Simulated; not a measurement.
Here is a job for the program.
Input:
```yaml
crystal:
  periodic: [false, false, false]
  atoms:
    - {symbol: S, position_ang: [-1.45879303, 0.08719683, 0.13906637]}
    - {symbol: C, position_ang: [-0.01719280, -0.12418751, -0.58484434]}
    - {symbol: S, position_ang: [1.46524033, -0.04062651, 0.08025026]}
basis:
  gaussian:
    orbitals: pcseg-1.json
magnetization: {spin_polarized: true, initial_magnetization: 2}
correlation: {method: ccsd, diis_vectors: 4}
```
The basis file holds pcseg-1 in the JSON format of the Basis Set Exchange.

### Question
Give the SCF-reference <S^2> at the level CCSD/pcseg-1 run with an electronic-structure code.

### Answer
2.027

### Question
What MP2 correlation energy does CCSD/pcseg-1 give?

### Answer
-0.3397 Eh
